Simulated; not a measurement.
Consider the redistribution: `F[SiH](Cl)S[SiH2]Cl` + `C=C[SiH](O)[SiH2]O` → `C=C[SiH](Cl)S[SiH2]Cl` + `O[SiH2][SiH](O)F`.

Computed with an electronic-structure code on PBE0-D4/def2-TZVP structures; ΔE is electronic, products minus reactants. CCSD(T)/CBS adds triple-zeta CCSD(T) − MP2 to the extrapolated MP2 energy (def2 sets, frozen cores). DFT in def2-TZVPP. Each species was taken in one conformer, which may not be the lowest.

(1) Is it downhill or uphill in electronic energy at CCSD(T)/CBS, and by how much? (An estimate is asked.)

(2) What do these levels give: ωB97X-V, PBE0, HF/def2-TZVPP, CCSD/def2-TZVPP, MP2/CBS(def2), CCSD/CBS(def2)? (Estimate.)

Largest T1 diagnostic among the species: 0.012.

Results:

(1) The calculation gave: Downhill: ΔE = -26.2 kJ/mol.

(2) Computed: ωB97X-V -25.0, PBE0 -23.1, HF/def2-TZVPP -18.6, CCSD/def2-TZVPP -23.5, MP2/CBS(def2) -29.9, CCSD/CBS(def2) -24.7 kJ/mol.

The D4 term adds −4.7 kJ/mol with B3LYP and −2.8 kJ/mol with PBE0; it sums over pairs of atoms, weighted by their polarisabilities, and B3LYP, whose exchange is more repulsive, gets the larger term. In def2-TZVPP, CCSD(T) changes the Hartree–Fock value by −6.4 kJ/mol (the triples alone add −1.4 kJ/mol) and MP2 changes it by −10.1 kJ/mol.

B3LYP here is the variant with VWN-RPA as its local correlation; programs differ in this.

Wall-clock times of runs on species here (9 to 14 atoms): PBE0-D4/def2-TZVPP single point (4 runs), 1.9 to 4.9 s each on 2 to 4 threads, plus one NVIDIA H100 GPU for 3 of the runs; PBE0-D4/def2-TZVP vibrational analysis, 84 s on 4 threads. The processor was AMD EPYC 7R13 (where recorded). Some hosts and some GPUs were shared, so the times are rough. The program was a development build.
